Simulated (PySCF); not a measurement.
An unknown is described by computed data only.

Formula: C2H7ClSi.

| Item | Value |
| --- | --- |
| Rotational structure | rotational constants A, B, C: 5.402, 3.258, 2.294 GHz [PBE0-D3(BJ)/def2-TZVP] |
| Dipole | 2.23 D [B97-2/pcSseg-2] |
| 13C NMR | chemical shifts (computed TMS as zero) by class: 2.5 (2 C) ppm [GIAO B97-2/pcSseg-2] |
| 1H NMR | chemical shifts (computed TMS as zero) by class: 5.31 (1 H), 0.40 (6 H) ppm [GIAO B97-2/pcSseg-2] |
| NMR, other nuclei | isotropic shieldings of nuclei other than C and H, by class: 334 (1 Si), 948 (1 Cl) ppm [GIAO B97-2/pcSseg-2] |

Electronic properties: PySCF, gas phase, density fitting. Levels stand in brackets. Geometry: PBE0-D3(BJ)/def2-TZVP; no solvent, vibrations or thermal averaging. NMR classes are plain means over equivalent atoms (diastereotopic ones count apart unless rotation or inversion swaps them), as if these changed places fast.

**Question.** Propose a structure and show how it fits.

**Answer.** Numbering: `[CH3:1][SiH:2]([CH3:3])[Cl:4]`. Its formula, C2H7ClSi, gives 0 degrees of unsaturation, so no ring and no π bond. 2 carbons fall into 1 class: Si-methyl carbon [C1/C3] (2.5 ppm, 2 C). Hydrogen classes from least to most shielded: 1 H on a chlorine-bound silicon, Si2 (5.31 ppm), 6 H on 2 Si-methyl carbons, C1/C3 (0.40 ppm). The other shieldings belong to: 334 ppm, chlorine-bound silicon [Si2]; 948 ppm, silicon-bound chlorine [Cl4]. The optimised geometry has point group Cs and is an asymmetric top. Structure: chlorodimethylsilane (`C[SiH](C)Cl`). Computed isomers that give other values at the same levels: `CC[SiH2]Cl` (13C chemical shifts (computed TMS as zero) by class: 11.6 (1 C), 8.3 (1 C) ppm). The assignments are read from this structure; whether some other isomer fits the data as well wasn't checked.

Wall times with 11 atoms in the input: B97-2/pcSseg-2 NMR shielding (2 runs), 18 s each; PBE0-D3(BJ)/def2-TZVP geometry optimisation, 53 s. They ran on one thread of Arm Neoverse V2 or Intel Xeon 6975P-C. This isn't a like-for-like benchmark. The hosts were shared with other jobs, which can slow a run.
